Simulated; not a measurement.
C12H8I2 (relaxed from a model of dibenziodolium iodide, whose bonding it doesn't keep). Total charge 0; singlet. Geometry r2SCAN-D4/def2-SVP; atoms count from 1.

```xyz
22

I    -2.422    1.233   -1.503
C     2.373   -0.215   -2.649
C     1.501   -1.279   -2.400
C     0.578   -1.188   -1.359
C     0.501   -0.041   -0.549
C     1.392    1.013   -0.816
C     2.322    0.934   -1.858
I     1.346    2.775    0.360
C    -1.800    0.497    0.384
C    -2.714    0.524    1.442
C    -2.327    0.049    2.698
C    -1.037   -0.450    2.893
C    -0.133   -0.470    1.830
C    -0.493    0.007    0.557
H     3.100   -0.274   -3.464
H     1.539   -2.180   -3.018
H    -0.113   -2.013   -1.158
H     3.002    1.768   -2.048
H    -3.721    0.915    1.285
H    -3.044    0.072    3.524
H    -0.732   -0.823    3.874
H     0.881   -0.853    1.974
```

In the def2 sets I takes a core potential; there is no spin–orbit coupling.

Question: Estimate the Mulliken populations from the PBE0/def2-TZVP orbitals of the program.

Answer: 
```json
{"atom": "I1", "charge (e)": "-0.03"}
{"atom": "C2", "charge (e)": "-0.10"}
{"atom": "C3", "charge (e)": "-0.13"}
{"atom": "C4", "charge (e)": "-0.15"}
{"atom": "C5", "charge (e)": "-0.01"}
{"atom": "C6", "charge (e)": "0.13"}
{"atom": "C7", "charge (e)": "-0.23"}
{"atom": "I8", "charge (e)": "-0.03"}
{"atom": "C9", "charge (e)": "0.13"}
{"atom": "C10", "charge (e)": "-0.23"}
{"atom": "C11", "charge (e)": "-0.10"}
{"atom": "C12", "charge (e)": "-0.13"}
{"atom": "C13", "charge (e)": "-0.15"}
{"atom": "C14", "charge (e)": "-0.01"}
{"atom": "H15", "charge (e)": "0.13"}
{"atom": "H16", "charge (e)": "0.12"}
{"atom": "H17", "charge (e)": "0.13"}
{"atom": "H18", "charge (e)": "0.14"}
{"atom": "H19", "charge (e)": "0.14"}
{"atom": "H20", "charge (e)": "0.13"}
{"atom": "H21", "charge (e)": "0.12"}
{"atom": "H22", "charge (e)": "0.13"}
```
Mulliken values and Mayer orders depend strongly on the basis.

Question: And the Mayer bond orders between bonded heavy atoms (over 0.3)?

Answer: I1–C9 1.03 (2.12 Å); C2–C3 1.40 (1.40 Å); C2–C7 1.40 (1.40 Å); C3–C4 1.44 (1.39 Å); C4–C5 1.37 (1.41 Å); C5–C6 1.32 (1.41 Å); C5–C14 0.78 (1.49 Å); C6–C7 1.40 (1.40 Å); C6–I8 1.03 (2.12 Å); C9–C10 1.40 (1.40 Å); C9–C14 1.32 (1.41 Å); C10–C11 1.40 (1.40 Å); C11–C12 1.40 (1.40 Å); C12–C13 1.44 (1.39 Å); C13–C14 1.37 (1.41 Å).
